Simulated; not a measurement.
A set of 12 reactions (redistribution), with CCSD(T)/CBS values in kJ/mol:

```csv
reaction,ΔE
`[OH][GaH2]` + `F[SiH2]C[SiH3]` → `[OH][GaH][CH2][SiH3]` + `F[SiH3]`,3.7
`FC(S)[TeH]` + `[CH3][Ga]([CH3])[SeH]` → `[CH3][Ga]([CH3])[TeH]` + `FC(S)[SeH]`,-0.4
`F[SiH](F)[SiH](Cl)Cl` + `N/C=C/[SiH3]` → `N[SiH](Cl)Cl` + `F[SiH](F)/C=C\[SiH3]`,-121.7
`C[SiH2][SiH2][AlH2]` + `C#C[SiH2]CN` → `NC[SiH2][AlH2]` + `C#C[SiH2][SiH2]C`,20.0
`[CH3][In]([F])[O][SiH3]` + `[MgH][O][SiH3]` → `[F][In]([O][SiH3])[O][SiH3]` + `[CH3][MgH]`,147.6
`C=C[SiH](O)Cl` + `C[SiH](O)O[SiH](O)O` → `O[SiH](O)O[SiH](O)Cl` + `C=C[SiH](C)O`,7.7
`B[SiH](B)O` + `C[SiH](C)O[SiH3]` → `BO[SiH](C)C` + `B[SiH](O)[SiH3]`,-56.6
`[SiH3]C#C[SiH2]Cl` + `C[SiH](F)S` → `C[SiH](S)[SiH2]Cl` + `FC#C[SiH3]`,317.9
`[CH3][K]` + `C[O][GeH2][C]#N` → `C[O][K]` + `[CH3][GeH2][C]#N`,-143.6
`B[SiH](B)O` + `NC[SiH2]F` → `B[SiH](O)F` + `B[SiH2]CN`,-8.8
`CO[SiH](F)[O][GeH3]` + `C[CH](Cl)[GeH3]` → `CO[SiH2][O][GeH3]` + `C[CH](Cl)[GeH2][F]`,110.1
`C[O][Ge][OH]` + `CS[SiH2][AlH][NH2]` → `C[O][Ge][S]C` + `[NH2][AlH][SiH2]O`,-16.7
```

Computed with an electronic-structure code on PBE0-D4/def2-TZVP structures; ΔE is electronic, products minus reactants. CBS: MP2 limit from def2 TZ/QZ plus the TZ coupled-cluster correction, frozen cores. This one scheme is used for every species. Double bonds are as drawn, so ΔE can hold a change between cis and trans. DFT in def2-TZVPP. B3LYP here is the variant with VWN-RPA as its local correlation; programs differ in this. def2 core potentials past Kr. For Ga, Ge, In, K, Mg, Se, Te outer-core shells are correlated without core-valence functions, which leaves a few kJ/mol of doubt a bond. Scalar relativity is left out up to krypton. Each species was taken in one conformer, which may not be the lowest.

Problem. Give the mean, mean absolute and largest difference (level minus CCSD(T)/CBS, kJ/mol) for: PBE-D4, r2SCAN-D4, ωB97X-V, PBE, r2SCAN, PBE0, B3LYP, HF/def2-TZVPP, CCSD/def2-TZVPP, HF/def2-QZVPP, SCS-MP2/def2-QZVPP, HF/CBS(def2), MP2/CBS(def2), CCSD/CBS(def2). (Estimate.)

Solution. The program gave:
```json
{"level": "PBE-D4", "mean": "-2.1", "mean absolute": "12.1", "largest": "-47.9"}
{"level": "r2SCAN-D4", "mean": "0.2", "mean absolute": "5.6", "largest": "-17.6"}
{"level": "ωB97X-V", "mean": "-0.7", "mean absolute": "5.2", "largest": "-20.0"}
{"level": "PBE", "mean": "-1.6", "mean absolute": "11.6", "largest": "-43.2"}
{"level": "r2SCAN", "mean": "0.4", "mean absolute": "5.7", "largest": "18.0"}
{"level": "PBE0", "mean": "-1.1", "mean absolute": "8.2", "largest": "-32.2"}
{"level": "B3LYP", "mean": "0.9", "mean absolute": "6.3", "largest": "20.0"}
{"level": "HF/def2-TZVPP", "mean": "2.5", "mean absolute": "6.3", "largest": "16.5"}
{"level": "CCSD/def2-TZVPP", "mean": "0.7", "mean absolute": "2.0", "largest": "8.8"}
{"level": "HF/def2-QZVPP", "mean": "2.8", "mean absolute": "6.6", "largest": "19.3"}
{"level": "SCS-MP2/def2-QZVPP", "mean": "1.1", "mean absolute": "3.0", "largest": "13.5"}
{"level": "HF/CBS(def2)", "mean": "2.9", "mean absolute": "6.7", "largest": "19.7"}
{"level": "MP2/CBS(def2)", "mean": "0.8", "mean absolute": "3.2", "largest": "14.0"}
{"level": "CCSD/CBS(def2)", "mean": "0.6", "mean absolute": "1.5", "largest": "4.0"}
```

The largest T1 diagnostic in the set is 0.017, for `[CH3][K]` (customary mark 0.02).

CCSD(T)/CBS is a level of theory with its own doubt, and the functionals carry their triple-zeta basis error, so these figures describe this set and don't rank the functionals.

Wall times of runs on species here (5 to 15 atoms): PBE-D4/def2-TZVPP single point (47 runs), 0.55 to 9.1 s each on 2 to 4 threads, plus one NVIDIA H100 GPU for 7 of the runs; r2SCAN-D4/def2-TZVPP single point (47 runs), 1.1 to 13 s each on 2 to 4 threads, plus one NVIDIA H100 GPU for 7 of the runs; wB97X-V/def2-TZVPP single point (47 runs), 1.8 to 20 s each on 2 to 4 threads, plus one NVIDIA H100 GPU for 7 of the runs; MP2/def2-QZVPP single point (41 runs), 3.5 to 51 s each on 2 to 4 threads, plus one NVIDIA H100 GPU for 9 of the runs; PBE0-D4/def2-TZVP relaxation (47 runs), 2.3 s to 2 min each on 2 to 4 threads, plus one NVIDIA H100 GPU for 9 of the runs; PBE0-D4/def2-TZVP vibrational analysis (30 runs), 7.5 s to 5.9 min each on 2 to 4 threads, plus one NVIDIA H100 GPU for 2 of the runs. They ran on various AMD EPYC, Arm Neoverse and Intel Xeon processors (where recorded). Some hosts and some GPUs were shared, so the times are rough. The program was a development build.
